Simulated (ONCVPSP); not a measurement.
# What one change does to a pseudopotential (radon, ONCV)

ONCVPSP 4.0.1 input, shortened (lines: element, Z, core and valence counts, functional; n l f; lmax; l rc ep ncon nbas qcut; lloc lpopt rc5 dvloc0; l nproj debl; icmod fcfact rcfact), PBE, scalar-relativistic:

```
  Rn 86.00   10    5        4      upf
    1    0    2.00
    2    0    2.00
    2    1    6.00
    3    0    2.00
    3    1    6.00
    3    2   10.00
    4    0    2.00
    4    1    6.00
    4    2   10.00
    4    3   14.00
    5    0    2.00
    5    1    6.00
    5    2   10.00
    6    0    2.00
    6    1    6.00
    2
    0    1.25    0.00    4    8    7.90
    1    1.30    0.00    4    8   10.30
    2    1.65    0.00    3    8   11.60
    4    5    0.80    0.00
    0    2    1.70
    1    3    1.10
    2    3    0.40
    3    5.25    1.20
```

In the d channel the program set the typed energies aside and used -1.700, 0.250, 0.650 Ha.

Change: s: qcut 5.7; p: qcut 7.5; d: qcut 8.4.

Cutoffs: the cutoffs (Ha) at which the residual kinetic energy of the hardest occupied pseudo-wave falls to 1 and 0.1 mHa per electron; they do not see the model core or the augmentation charge, which bear on the density cutoff. Errors are all-electron minus pseudo energies relative to the spin-unpolarised reference configuration.

How do hardness, ghosts and transferability respond?

The potential gets harder (39 Ha and 123 Ha → 102 Ha and 145 Ha); the bound ghosts move from s to p, s; the errors of the 4 common tests hardly move.

| quantity | base | changed |
| --- | --- | --- |
| cutoff, loose | 39 Ha | 102 Ha |
| cutoff, tight | 123 Ha | 145 Ha |
| loose cutoff by channel | s 34 Ha, p 39 Ha, d 33 Ha | s 102 Ha, p 21 Ha, d 28 Ha |
| bound ghosts | s | s, p |
| GHOST(+) flags under 300 eV | none | none |
| error for 5s2 5p6 5d10 6s2 6p5, meV [ΔE 11.75 eV] | -5.3 | -5.3 |
| error for 5s2 5p6 5d10 6s2 6p4, meV [ΔE 32.13 eV] | -15 | -16 |
| error for 5s2 5p6 5d10 6s2 6p3, meV [ΔE 61.84 eV] | -31 | -32 |
| error for 5s2 5p6 5d10 6s2 6p5.5, meV [ΔE 4.85 eV] | -2.1 | -2.1 |
| s: phases at 1.27 bohr within 0.05 rad from the reference energy up to (Ha; the scan ends near 5) | to the end of the scan | to the end of the scan |
| p: phases at 1.32 bohr within 0.05 rad from the reference energy up to (Ha; the scan ends near 5) | to the end of the scan | to the end of the scan |
| d: phases at 1.67 bohr within 0.05 rad from the reference energy up to (Ha; the scan ends near 5) | to the end of the scan | to the end of the scan |
| rms error of d²Exc/dni dnj with the model core, mHa | 0.45 | 0.65 |

 A true bound ghost makes a file unfit for plane-wave use even where its test errors are small: the radial tests pick states by their node count and pass the ghost by.

Run times: of two timed runs behind this, the shorter needed 8.3 s of wall time and the longer 8.4 s, on one thread (processor not recorded).
